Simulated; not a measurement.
System: HSe (charge +1, triplet). 
Geometry from a B3LYP-D3(BJ)/def2-TZVP optimisation:
```xyz
2

Se     0.0000     0.0000    -0.0427
H      0.0000     0.0000     1.4520
```
Charge +1, spin multiplicity 3.

Total electronic energies in hartree. Conventions: valence correlation only, UHF/UKS for unpaired electrons, spin-orbit terms neglected. Frozen are the shells of the preceding noble gas and the d and f shells that filled before the atom's block. Non-relativistic. Basis-set limits of correlation are two-point, X^-3; Hartree-Fock from the larger set (for Q and 5 zeta extrapolated as (X+1)exp(-9√X)). [CCSD(T)-MP2]/basis is that difference in the basis named.

```
level                                                                 program  energy (Eh)
-------------------------------------------------------------  --------------  -----------
HF/def2-QZVPP                                                         unnamed  -2400.14032
RI-HF/def2-TZVPPD                                                     unnamed  -2400.09314
PBE-D4/def2-TZVPD                                             unnamed + dftd4  -2401.39356
revPBE/def2-TZVPD                                                     unnamed  -2401.56387
r2SCAN-D3(BJ)/def2-TZVPD                                      unnamed + dftd3  -2401.74362
PBE0/def2-TZVP                                                        unnamed  -2401.47212
BHLYP-D3(BJ)/def2-TZVPD                                       unnamed + dftd3  -2401.75107
LC-wPBE/def2-TZVPD                                                    unnamed  -2401.42881
B2GP-PLYP-D4/def2-TZVPD                                       unnamed + dftd4  -2401.19681
RI-MP2/def2-TZVPP                                                     unnamed  -2400.19433
CCSD/CBS(aug-cc-pVTZ,aug-cc-pVQZ)                                     unnamed   -2400.2751
CCSD(T)/def2-SVPD                                                     unnamed  -2399.89986
RI-MP2/CBS(cc-pVTZ,cc-pVQZ)+[CCSD(T)-MP2]/cc-pVDZ                     unnamed   -2400.2784
RI-MP2/CBS(aug-cc-pVTZ,aug-cc-pVQZ)+[CCSD(T)-MP2]/aug-cc-pVQZ         unnamed   -2400.2805
CCSD(T)/CBS(cc-pVQZ,cc-pV5Z)                                          unnamed   -2400.2800
```

Totals of different functionals don't rank their quality; only differences between species are comparable.
